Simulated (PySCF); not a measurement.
CF3C(O)NHCH3, C₃H₄F₃NO.
SMILES with atom numbers: `[CH3:1][NH:2][C:3](=[O:4])[C:5]([F:6])([F:7])[F:8]` (hydrogens: H9, H10, H11 on C1; H12 on N2)

Cartesian coordinates in Å at the GFN2-xTB level; atoms count from 1:
```xyz
12
C3H4F3NO angstrom
C     -1.916    0.025    0.015
N     -0.507    0.285    0.203
C      0.439   -0.481   -0.352
O      0.274   -1.447   -1.051
C      1.861    0.032    0.022
F      2.039    0.022    1.358
F      2.028    1.313   -0.363
F      2.833   -0.684   -0.521
H     -2.397    0.876   -0.469
H     -2.009   -0.855   -0.618
H     -2.397   -0.164    0.975
H     -0.249    1.076    0.774
```

Computed with wB97X-D/def2-SVPD in PySCF (dipole) on a GFN2-xTB geometry, gas phase.

Masses are those of the commonest isotopes; rigid-rotor values at the optimised geometry. The values belong to one conformer with, in the numbering `[CH3:1][NH:2][C:3](=[O:4])[C:5]([F:6])([F:7])[F:8]`, C1–N2–C3–O4 0°.

Give the principal moments of inertia and the rotational constants in cm⁻¹.

Ia = 143.26, Ib = 340.54, Ic = 392.71 u·Å²; 505379 MHz·u·Å²/I gives 3528, 1484 and 1287 MHz, that is A = 0.11767, B = 0.04950, C = 0.04293 cm⁻¹.

What kind of rotor is it?

An asymmetric top. Ray's parameter κ = (2B − A − C)/(A − C) = -0.824; −1 is the prolate and +1 the oblate limit.

Is it planar, by Δ = Ic − Ia − Ib?

Not planar: Δ = Ic − Ia − Ib = -91.08 u·Å². For a rigid frame Δ = −2 Σ m c², so Σ m c² = 45.54 u·Å² lies off the ab plane: 1.60 from hydrogen and 43.95 from heavier atoms. The atom farthest from that plane is 1.09 Å away.

Which types of transition are allowed, and where do some lines up to J = 3 fall?

The dipole components are |μa| = 2.68 D, |μb| = 3.23 D, |μc| = 0.00 D; the mirror of this Cs structure is the ab plane, so μc vanishes by symmetry (the 0.01 D computed is a residue) and there are no c-type lines. The squared components, which scale the intensities, stand as 0.69 : 1.00 (a : b). Some lines, for components of 0.1 D or more:

```csv
type,branch,"J(Ka,Kc)",MHz,lower level (cm⁻¹)
b,Q,"1(1,0) ← 1(0,1)",2241,0.092
b,Q,"2(1,1) ← 2(0,2)",2452,0.277
a,R,"1(0,1) ← 0(0,0)",2771,0.000
b,Q,"3(1,2) ← 3(0,3)",2793,0.552
b,R,"2(0,2) ← 1(1,1)",3485,0.161
b,R,"1(1,1) ← 0(0,0)",4815,0.000
a,R,"2(1,2) ← 1(1,1)",5345,0.161
a,R,"2(0,2) ← 1(0,1)",5528,0.092
a,R,"2(1,1) ← 1(1,0)",5739,0.167
b,Q,"3(2,1) ← 3(1,2)",5912,0.645
b,Q,"2(2,1) ← 2(1,2)",6723,0.339
b,Q,"3(2,2) ← 3(1,3)",7027,0.606
b,R,"2(1,2) ← 1(0,1)",7388,0.092
a,R,"3(1,3) ← 2(1,2)",8009,0.339
a,R,"3(2,2) ← 2(2,1)",8313,0.563
a,R,"3(2,1) ← 2(2,0)",8367,0.564
a,R,"3(1,2) ← 2(1,1)",8600,0.359
b,R,"3(1,3) ← 2(0,2)",9869,0.277
b,Q,"3(3,1) ← 3(2,2)",10720,0.840
b,R,"2(2,1) ← 1(1,0)",11870,0.167
b,R,"2(2,0) ← 1(1,1)",12081,0.161
b,R,"3(2,1) ← 2(1,2)",15103,0.339
b,R,"3(3,1) ← 2(2,0)",19019,0.564
b,R,"3(3,0) ← 2(2,1)",19033,0.563
```

Whether it is a minimum is left open (no frequencies). No vibrational averaging or centrifugal distortion is included, and the geometry carries the error of its method. A rigid rotor knows nothing of internal rotation, which can split or shift real lines. Quadrupole hyperfine structure (14N) is left out.

Timing: the TDDFT wB97X-D/def2-SVPD run behind this (12 atoms in its input) took 34 s on one thread (processor not recorded).
